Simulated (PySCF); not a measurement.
Do core-level shifts follow atomic charges?

Compound: C5H13NOSi.
Structure used (PBE0-D3(BJ)/def2-SVP), in Å, numbered top down from 1:
```xyz
21
C5H13NOSi angstrom
C      3.0431   -0.7879   -0.0707
O      1.6699   -0.6258    0.0812
C      1.1949    0.6044   -0.3820
C     -0.3049    0.6867   -0.1679
C     -0.6875    0.6617    1.3188
N     -2.1181    0.4302    1.3838
Si    -2.7284   -0.4726    0.0305
C     -1.0807   -0.4306   -0.8879
H      3.6168   -0.0237    0.4912
H      3.3538   -0.7283   -1.1333
H      3.3136   -1.7806    0.3162
H      1.4261    0.7268   -1.4613
H      1.7005    1.4388    0.1503
H     -0.6365    1.6582   -0.5754
H     -0.4163    1.6251    1.7877
H     -0.0943   -0.1250    1.8259
H     -2.5408    0.4833    2.3010
H     -3.1942   -1.8652    0.3447
H     -3.8698    0.2017   -0.6704
H     -1.1483   -0.2548   -1.9721
H     -0.5592   -1.3902   -0.7361
```

Binding energies: delta-SCF UKS SCAN, pcX-2 on the ionised atom, pcseg-1 elsewhere, spin-free X2C in PySCF 2.14.0. Charges: PBE0/pcSseg-1 ground-state density, for the ionised atom.

```csv
atom,environment,C 1s (eV),Mulliken (e),IAO (e),Hirshfeld (e),ESP (e)
C8,sp3 carbon bound to silicon,289.69,-0.483,-0.551,-0.165,-0.384
C4,sp3 CH carbon,290.50,-0.368,-0.097,-0.027,+0.088
C5,sp3 carbon bound to nitrogen,291.06,+0.080,-0.141,-0.029,+0.150
C3,sp3 carbon bound to oxygen,291.88,+0.118,-0.040,+0.006,-0.097
C1,methoxy carbon,292.19,-0.031,-0.192,-0.038,-0.259
```

**Question.** Give the correlation coefficient and slope of binding energy on charge for each scheme.

**Answer.** Mulliken: r = 0.84, slope 3.1 eV per e; Hirshfeld: r = 0.76, slope 11.7 eV per e; IAO: r = 0.69, slope 3.5 eV per e; ESP: r = 0.12, slope 0.5 eV per e. Mulliken charges have the highest r, on only 5 points.

**Question.** The point-charge model writes a binding energy as kq + V + constant, with V the potential of the other atoms' charges at the site. What does it give with the ESP charges?

**Answer.** V = Σ 14.40 eV Å × q/r over all other atoms: +4.69 eV at C8, -1.81 eV at C4, -3.32 eV at C5, +0.67 eV at C3, +3.04 eV at C1. Fitting binding energy − V to q gives k = 15.2 eV per e and leaves an rms residual of 0.90 eV, against 0.90 eV for the fit on q alone. The model has no term for differences in relaxation between sites.

Isolated species at its PBE0-D3(BJ)/def2-SVP geometry (one conformer only).

Timing: of two timed runs behind this (inputs of 21 atoms), the shorter needed 2.1 min of wall time and the longer 6.4 min, on one thread of AMD EPYC. Of these: PBE0/pcSseg-1 NMR shielding, 2.1 min. The hosts were shared, so the times are rough.
